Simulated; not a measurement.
HAlClO, SMILES `[OH][Al-][Cl]` (charge -1, multiplicity 3).

Cartesian coordinates (Å):
SMILES: [Al-]([Cl])[OH]
```xyz
4

O     -1.0923     0.0509     0.3940
Al     0.3825     0.7878    -0.2373
Cl     2.2426    -0.3750     0.1255
H     -1.5328    -0.4636    -0.2822
```
Charge -1, spin multiplicity 3.

Q: Give the CASSCF energy and the corrected energy for frozen-core SC-NEVPT2@CASSCF(2e,2o)/aug-cc-pVTZ // PBE0-D3(BJ)/def2-TZVPD.

A: 
```
Item                       Result
-------------------  ------------
CASSCF energy        -777.0214 Ha
corrected energy     -777.5249 Ha
```
